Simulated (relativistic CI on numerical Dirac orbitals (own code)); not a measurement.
Sensitivity of the levels of Hs XV to α and to the nuclear radius

These numbers are calculated, not measured: Dirac-Coulomb-Breit CI, separate exchange-only KLI orbitals for each configuration, derivatives by finite differences, unscaled Slater integrals, QED left out (own radial code, finite nucleus).

Configurations in the expansion (outside the closed core [Xe] 4f14 5d10 6p6): 5f⁸6s², 5f¹⁰, 5f⁹6s. Levels of other configurations are missing.

With x = (α/α₀)² − 1 an excitation energy changes as ω = ω₀ + qx; K = 2q/ω₀ is the relative enhancement. Terms are leading LS components, so labels can repeat. The field-shift factor is F = δν/δ⟨r²⟩ for the transition from the lowest level.

Lowest level 5f⁸6s² ⁷F6.

```
      Level  ω₀ (cm⁻¹)  q (cm⁻¹)  F (GHz/fm²)
 5f⁸6s² ⁵D4     6927.2     -5182       -0.796
 5f⁸6s² ⁵D2    20638.5     645.6         3.78
 5f⁸6s² ⁷F5    24297.8     31940         16.5
 5f⁸6s² ⁷F3    30055.4     30880           17
 5f⁸6s² ⁷F0    33249.1     17780         12.4
 5f⁸6s² ⁷F6    34061.9     15700         11.9
 5f⁸6s² ⁷F1    37337.0     35090         19.9
 5f⁸6s² ³H4    44487.6     20320         15.5
5f⁸6s² ⁵L10    49120.5     21810         16.9
 5f⁸6s² ³I7    49890.8     20290         16.4
 5f⁸6s² ⁵H5    54790.4     24860           19
 5f⁸6s² ³K8    55797.1     22230         18.2
 5f⁸6s² ⁵G3    58172.5     26090           20
```

At this charge energies of transitions that change n are usually good to better than 1 %, and those within a shell (Δn = 0) to a few per cent. Terms inside the open d or f shell come out 10 to 20 % too wide with unscaled integrals. Levels and lines within the n = 5 or 6 shells can be off by up to 10 % or somewhat more, and those that change n by about 2 %, since core polarisation is missing.

Q: Which transition from the lowest level has the largest |K|?

A: 5f⁸6s² ⁷F5 at 24297.8 cm⁻¹, K = 2.63.
